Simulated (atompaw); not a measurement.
# Building the PAW (atompaw) potential for promethium (Pm) (PBE, scalar-relativistic).

* Element: Pm
* Generator: atompaw 4.2.0.5
* Type: PAW
* Functional: PBE
* Relativity: scalar-relativistic
* Frozen core: [Kr] 4d10
* Valence charge: 15
* Reference configuration: 4f5 5s2 5p6 5d0 6s1.75 6p0.25
* Partial waves: 5s (bound): rc 2.00 bohr; 6s (bound): rc 2.70 bohr; 5p (bound): rc 2.20 bohr; 6p (bound): rc 3.00 bohr; 5d (bound, empty): rc 3.00 bohr; 5d channel at 0.75 Ry: rc 3.00 bohr; 4f (bound): rc 0.70 bohr; 4f channel at 0.5 Ry: rc 0.70 bohr
* Local potential: bessel scheme, radius 2.15 bohr
* Core correction: smooth core density matched at 2.00 bohr
* Augmentation charge: sinc compensation charge, radius 2.30 bohr; PAW radius 3.00 bohr; waves and projectors: custom rrkj gramschmidtortho

All-electron outer shells of the reference configuration (PBE, scalar-relativistic, ld1.x):

```
shell  level (eV)  outermost node (bohr)  outermost maximum (bohr)
   4p     -237.01                   0.31                      0.58
   4d     -123.07                   0.29                      0.60
   5s      -42.20                   0.70                      1.29
   5p      -23.00                   0.75                      1.46
   6s       -3.73                   1.73                      3.72
   4f       -2.47                      –                      0.64
   5d       -2.05                   0.86                      2.20
   6p       -1.37                   2.09                      4.96
```

Is a potential produced?

No. atompaw 4.2.0.5 stopped with "atompaw: The overlap operator has at least one negative eigenvalue!": the overlap operator built from these waves and projectors is not positive definite.

The atompaw run behind this lasted 20 s of wall time on one thread (processor not recorded).
